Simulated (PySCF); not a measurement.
Intended: CHCl (SMILES [CH]Cl), singlet, geometry from GFN2-xTB, PBE/3-21G in PySCF.

Input for PySCF:
```python
from pyscf import gto, scf, dft

mol = gto.M(
    atom='''
C    -1,02555045    0.51141695    0.04925011
Cl    0.46670147   -0.16319083   -0.01323040
H    -1.78062225   -0.29425759   -0.07058381
''',
    basis='3-21g',
    verbose=4,
)

mf = dft.RKS(mol)
mf.xc = 'pbe'
mf.kernel()
mf.analyze()
```

What the program printed (banner, timings and long lists left out):

```
MO #7   energy= -0.925522751503987 occ= 2
MO #8   energy= -0.612159190718274 occ= 2
MO #9   energy= -0.611182306406792 occ= 2
MO #10  energy= -0.608104723598854 occ= 2
MO #11  energy= -0.551143719921781 occ= 2
MO #12  energy= -0.11142708848603  occ= 2
MO #13  energy= -0.111104230008737 occ= 0
MO #14  energy= -0.103028449599483 occ= 0
MO #15  energy= 0.223682426954155  occ= 0
MO #16  energy= 0.258568716151056  occ= 0
MO #17  energy= 0.259262256027858  occ= 0
MO #18  energy= 0.260840544538326  occ= 0
MO #19  energy= 0.594940714271604  occ= 0
MO #20  energy= 0.611339658020458  occ= 0
 ** Mulliken pop on meta-lowdin orthogonal AOs  **
 ** Mulliken pop  **
pop of  0 C 1s            1.99980
pop of  0 C 2s            1.99880
pop of  0 C 3s            0.00141
pop of  0 C 2px           1.99024
pop of  0 C 2py           1.99010
pop of  0 C 2pz           1.99013
pop of  0 C 3px           0.00976
pop of  0 C 3py           0.00990
pop of  0 C 3pz           0.00987
pop of  1 Cl 1s           2.00000
pop of  1 Cl 2s           1.99968
pop of  1 Cl 3s           1.99018
pop of  1 Cl 4s           0.00066
pop of  1 Cl 2px          1.99970
pop of  1 Cl 2py          1.99976
pop of  1 Cl 2pz          1.99986
pop of  1 Cl 3px          0.06966
pop of  1 Cl 3py          0.33200
pop of  1 Cl 3pz          1.60104
pop of  1 Cl 4px          0.00021
pop of  1 Cl 4py          0.00035
pop of  1 Cl 4pz          0.00122
pop of  2 H 1s            0.00566
pop of  2 H 2s            0.00004
 ** Mulliken atomic charges  **
charge of    0C =     -4.00000
charge of    1Cl =      3.00570
charge of    2H =      0.99430
Dipole moment(X, Y, Z, Debye): 16.96264, -49089619.43359, -10.40034
```

Task: Find the mistake and give the fix.

Result: A coordinate of atom 1 has a decimal comma. The run doesn't converge: `SCF not converged.`. Mend: use a decimal point.
```diff
     atom='''
-C    -1,02555045    0.51141695    0.04925011
+C    -1.02555045    0.51141695    0.04925011
```
The mended run converges to -496.05218 Eh.
